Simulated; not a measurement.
C$_{3}$H$_{9}$BO$_{3}$, charge -2, singlet, geometry from GFN2-xTB of the parent state (a state made from the parent by changing its charge) (a gas-phase anion, which may not be bound at this level); MP2/STO-3G.

Here is a job for the program.
Input:
```yaml
crystal:
  periodic: [false, false, false]
  atoms:
    - {symbol: B, position_ang: [-0.66990776, 0.18004961, 0.46643126]}
    - {symbol: O, position_ang: [0.22168011, 1.26273972, 1.00147056]}
    - {symbol: C, position_ang: [1.10478277, 1.88906279, 0.14063621]}
    - {symbol: H, position_ang: [0.57760150, 2.44116005, -0.65387839]}
    - {symbol: H, position_ang: [1.70704479, 2.60807357, 0.72119303]}
    - {symbol: H, position_ang: [1.79116447, 1.18572815, -0.35746860]}
    - {symbol: O, position_ang: [-0.23140372, -1.20330819, 0.90544019]}
    - {symbol: C, position_ang: [1.11235935, -1.51523474, 0.74394406]}
    - {symbol: H, position_ang: [1.75926816, -0.84975941, 1.33756119]}
    - {symbol: H, position_ang: [1.28280208, -2.55124676, 1.08298352]}
    - {symbol: H, position_ang: [1.43446658, -1.44272413, -0.30934869]}
    - {symbol: O, position_ang: [-0.68767991, 0.28109291, -1.07353378]}
    - {symbol: C, position_ang: [-1.36956050, -0.71202348, -1.72550649]}
    - {symbol: H, position_ang: [-1.17437162, -1.70688106, -1.29630797]}
    - {symbol: H, position_ang: [-2.46928994, -0.55620892, -1.69318305]}
    - {symbol: H, position_ang: [-1.06540902, -0.72341251, -2.78516566]}
basis:
  gaussian:
    orbitals: STO-3G
total_charge: -2
magnetization: {spin_polarized: false}
correlation: {method: mp2}
```

### Question
What does the program print? Leave out banner, timings and long lists.

### Answer

```
Functional definition: HF
642 factors; integrals over basis functions are off by at most 3.9e-5 eV
mean field evaluation 1: about -9863.0540 eV, gradient 3.8e1 eV
mean field evaluation 2: about -9863.5697 eV, gradient 3.8e1 eV
mean field evaluation 4: about -9869.0731 eV, gradient 3.3e0 eV
mean field evaluation 8: about -9869.1558 eV, gradient 4.4e-4 eV
mean field -9869.15583254 eV, -362.6847872918 hartree, gradient 3.8e-6 eV, S^2 0.000000; 0 other end points of the search recorded, 0 dependent functions left out
7 core orbitals not correlated
reference -9869.15583254 eV, -362.6847872918 hartree; 22, 22 occupied and 15, 15 virtual orbitals, 642 factors
second order -7.65863491 eV of doubles, -0.00000000 eV of singles
Total energy: -9876.81446745 eV, -362.9662369335 hartree
```
